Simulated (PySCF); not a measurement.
## The 40-electron isoelectronic series, spin-free X2C

All values are computed (PySCF 2.14, energy differences of UHF-based or UKS calculations, no spin-orbit coupling). Each ion has its own even-tempered basis scaled to its charge (18s14p8d4f3g for the first); frozen: [Ar] 3d10. Ionisation energies in eV.

| ion | configuration | UHF | LDA | PBE | PBE0 | r2SCAN | MP2 (outer shells) | NIST (with spin-orbit, Breit and QED) |
| --- | --- | --- | --- | --- | --- | --- | --- | --- |
| No⁶²⁺ | [Kr] 4d4 (5D) | 4183.3 | 4184.4 | 4184.2 | 4184.5 | 4184.2 | 4183.3 | 4234 ± 15 (t) |
| Lr⁶³⁺ | [Kr] 4d4 (5D) | 4307.5 | 4308.6 | 4308.4 | 4308.7 | 4308.4 | 4307.5 | 4360 ± 19 (t) |
| Rf⁶⁴⁺ | [Kr] 4d4 (5D) | 4433.0 | 4434.1 | 4433.9 | 4434.2 | 4433.9 | 4433.0 | 4489 ± 24 (t) |
| Db⁶⁵⁺ | [Kr] 4d4 (5D) | 4560.1 | 4561.1 | 4561.0 | 4561.3 | 4561.0 | 4560.1 | 4620 ± 30 (t) |
| Sg⁶⁶⁺ | [Kr] 4d4 (5D) | 4689.8 | 4690.8 | 4690.7 | 4691.0 | 4690.6 | 4689.8 | 4750 ± 40 (t) |
| Bh⁶⁷⁺ | [Kr] 4d4 (5D) | 4820.8 | 4821.8 | 4821.7 | 4822.0 | 4821.6 | 4820.8 | 4890 ± 40 (t) |
| Hs⁶⁸⁺ | [Kr] 4d4 (5D) | 4954.1 | 4955.1 | 4955.0 | 4955.3 | 4954.9 | 4954.1 | 5020 ± 50 (t) |
| Mt⁶⁹⁺ | [Kr] 4d4 (5D) | 5088.6 | 5089.6 | 5089.4 | 5089.8 | 5089.4 | 5088.6 | 5160 ± 50 (t) |
| Ds⁷⁰⁺ | [Kr] 4d4 (5D) | 5225.8 | 5226.8 | 5226.7 | 5227.0 | 5226.6 | 5225.8 | 5300 ± 60 (t) |

Each ion has its own basis, which adds noise of up to about 0.1 % along the series.

NIST values marked (s) are semi-empirical, (t) theoretical. Open shells are high-spin determinants of the terms that Hund's rules give; for the heavier ions, far from LS coupling, these are not the ground levels.

Spin-orbit coupling of the open shells is absent from the calculated values and included in NIST's; it grows fast with Z.
